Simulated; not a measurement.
Removal energies from the dubnium ion Db10+, [Hg] 5f11 6p4, by Delta-SCF beside the eigenvalue of the level emptied. Method: scalar-relativistic Kohn-Sham, PBE, spin-polarised, spherical densities, finite nucleus; Fermi nuclear charge, rms radius of each element as measured or else 0.836 A^(1/3) + 0.57 fm; computed with a radial shooting solver on a logarithmic mesh with Libxc functionals. Open shells are filled with parallel spins first.

| removed from | final configuration | Delta-SCF (eV) | -eigenvalue (eV) |
|---|---|---|---|
| 6p | [Hg] 5f11 6p3 | 184.12 | 175.78 |
| 5f | [Hg] 5f10 6p4 | 190.58 | 178.62 |
| 6s | [Xe] 4f14 5d10 5f11 6s1 6p4 | 241.34 | 231.66 |
| 5d | [Xe] 4f14 5d9 5f11 6s2 6p4 | 354.84 | 341.72 |

Run times: 5 timed runs behind this took 0.25 to 0.28 s of wall time each (median 0.26 s), on one thread (processor not recorded).
